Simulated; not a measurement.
Results of a calculation; reference values are marked as such.
The nobelium ion No83+, 19 electrons, occupied as [Ar] 3d1. Code: a radial shooting solver on a logarithmic mesh with Libxc functionals. Model: non-relativistic Kohn-Sham, LB94 model potential, spin-polarised, spherical densities, point nucleus; open shells are filled with parallel spins first (spin-orbit coupling, left out, can overturn this in heavy ions); relativity is left out, which matters for an element this heavy.

Unscreened Slater integrals over Kohn-Sham orbitals (eV). They are taken over the spin-up orbitals. Empty in this configuration: 4s.

\begin{tabular}{lr}
integral & value \\ \hline
F0(3d,3d) & 213.43 \\
F2(3d,3d) & 111.54 \\
F4(3d,3d) & 72.456 \\
F0(3d,3p) & 192.79 \\
F2(3d,3p) & 91.419 \\
G1(3d,3p) & 90.998 \\
G3(3d,3p) & 62.671 \\
F0(3d,3s) & 185.10 \\
G2(3d,3s) & 63.128 \\
F0(3d,2p) & 266.73 \\
F2(3d,2p) & 87.993 \\
G1(3d,2p) & 85.888 \\
G3(3d,2p) & 49.883 \\
F0(3d,4s) & 117.06 \\
G2(3d,4s) & 10.630 \\
F0(3p,3p) & 181.01 \\
F2(3p,3p) & 91.027 \\
F0(3p,3s) & 174.70 \\
G1(3p,3s) & 110.09 \\
F0(3p,2p) & 238.02 \\
F2(3p,2p) & 62.853 \\
G0(3p,2p) & 24.327 \\
G2(3p,2p) & 27.348 \\
F0(3p,4s) & 113.76 \\
G1(3p,4s) & 12.252 \\
F0(3s,3s) & 169.68 \\
F0(3s,2p) & 222.16 \\
G1(3s,2p) & 23.294 \\
F0(3s,4s) & 112.19 \\
G0(3s,4s) & 9.2404 \\
F0(2p,2p) & 480.33 \\
F2(2p,2p) & 231.09 \\
F0(2p,4s) & 130.47 \\
G1(2p,4s) & 7.7334 \\
F0(4s,4s) & 92.643 \\
\end{tabular}

Derived for the open shells (J is the average intra-shell exchange parameter used in DFT+U). 3d: Racah B = F2/49 - 5 F4/441 = 1.455 eV, C = 35 F4/441 = 5.750 eV, C/B = 3.95, F4/F2 = 0.650, J = (F2 + F4)/14 = 13.14 eV.

Run time: the calculation behind this took 0.11 s of wall time on one thread (processor not recorded).
